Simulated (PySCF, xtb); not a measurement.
C2H5ClF2Si, SMILES CC(F)(F)[SiH2]Cl. The values are those of a single conformer.

Harmonic wavenumbers (cm⁻¹) from xtb 6.7.1 with GFN2-xTB at its own minimum, in rising order: 33, 105, 176, 206, 236, 357, 368, 450, 488, 531, 568, 621, 697, 751, 887, 920, 1088, 1118, 1160, 1388, 1461, 1471, 2308, 2337, 3032, 3051, 3055.

Question: What does PySCF with PBE-D3(BJ)/def2-SVP give at its own minimum? (An estimate is asked for; the answer gives what the named calculation found.)

Answer: 61, 105, 201, 229, 251, 360, 383, 473, 540, 573, 640, 675, 823, 883, 901, 912, 1104, 1141, 1166, 1338, 1397, 1403, 2187, 2213, 2986, 3088, 3098. Paired by order, the mean absolute difference is 45 cm⁻¹ and the zero-point energies are 41.3 and 41.6 kcal/mol.
